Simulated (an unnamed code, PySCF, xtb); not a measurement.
Reaction 2 R1 → P1, each structure at its B3LYP-D3(BJ)/def2-TZVP stationary point, reached from a drawn start (curvature not checked).
R1, H2O (SMILES O) (charge 0, multiplicity 1):
```xyz
3

O      0.00000     0.00000     0.38961
H      0.00000     0.76499    -0.19486
H      0.00000    -0.76499    -0.19486
```
P1, H4O2 (SMILES O.O) (charge 0, multiplicity 1, Z-matrix in Å and degrees):
```
O
H 1 0.9636
H 1 0.9636 2 105.72
H 1 1.9312 2 109.22 3 -117.41
O 4 0.9707 1 172.63 2 57.59
H 5 0.9617 4 105.40 1 180.00
```

```csv
level,reaction energy (kcal/mol),"minus MP2/CBS(aug-cc-pVTZ, aug-cc-pVQZ) + ΔCCSD(T)/aug-cc-pVTZ"
GFN1-xTB,-4.79,0.28
GFN2-xTB,-4.97,0.10
HF/aug-cc-pVTZ,-3.38,1.68
SVWN5/def2-TZVPPD,-8.09,-3.02
PBE/def2-TZVPPD,-5.07,0.00
PBE-D3(BJ)/def2-TZVPPD,-5.48,-0.41
PBE-D4/def2-TZVPPD,-5.45,-0.38
BLYP/def2-TZVPPD,-4.13,0.94
BLYP-D3(BJ)/def2-TZVPPD,-4.91,0.15
BLYP-D4/def2-TZVPPD,-4.92,0.15
revPBE-D4/def2-TZVPPD,-4.55,0.52
r2SCAN/def2-TZVPPD,-5.17,-0.10
r2SCAN-D4/def2-TZVPPD,-5.28,-0.21
B97M-V/def2-TZVPPD,-4.98,0.09
B3LYP/def2-TZVPPD,-4.54,0.53
B3LYP-D3(BJ)/def2-TZVPPD,-5.18,-0.11
B3LYP-D4/def2-TZVPPD,-5.13,-0.06
PBE0/def2-TZVPPD,-4.96,0.11
PBE0-D3(BJ)/def2-TZVPPD,-5.32,-0.25
BHLYP/def2-TZVPPD,-4.90,0.17
BHLYP-D4/def2-TZVPPD,-5.29,-0.23
CAM-B3LYP/def2-TZVPPD,-5.25,-0.18
CAM-B3LYP-D3(BJ)/def2-TZVPPD,-5.56,-0.49
CAM-B3LYP-D4/def2-TZVPPD,-5.58,-0.51
wB97X-V/def2-TZVPPD,-5.01,0.06
wB97M-V/def2-TZVPPD,-4.99,0.08
B2PLYP/def2-TZVPPD,-4.79,0.28
B2PLYP-D3(BJ)/def2-TZVPPD,-5.08,-0.01
MP2/aug-cc-pVDZ,-5.25,-0.19
MP2/aug-cc-pVTZ,-5.18,-0.11
MP2/aug-cc-pVQZ,-5.08,-0.01
"MP2/CBS(aug-cc-pVTZ, aug-cc-pVQZ)",-5.03,0.03
SCS-MP2/aug-cc-pVDZ,-4.83,0.24
SCS-MP2/aug-cc-pVTZ,-4.73,0.34
SCS-MP2/aug-cc-pVQZ,-4.62,0.45
CCSD/aug-cc-pVDZ,-4.98,0.09
CCSD/aug-cc-pVTZ,-4.91,0.16
CCSD(T)/aug-cc-pVDZ,-5.29,-0.22
CCSD(T)/aug-cc-pVTZ,-5.21,-0.14
"MP2/CBS(aug-cc-pVTZ, aug-cc-pVQZ) + ΔCCSD(T)/aug-cc-pVTZ",-5.07,0.00
```

 The comparison column counts from a level with limits of its own.

P less R. No zero-point or thermal terms. One arrangement of each flexible species, with no search for the lowest. No counterpoise correction.

Cores are frozen in the correlated methods. CBS: X⁻³ extrapolation of the correlation energy, Hartree–Fock from the larger set.

Codes used: unnamed code (Gaussian orbitals); PySCF for the D3/D4 terms; xtb for the GFN methods. No computed number here is a measurement.

The unnamed code is a program for electronic structure.
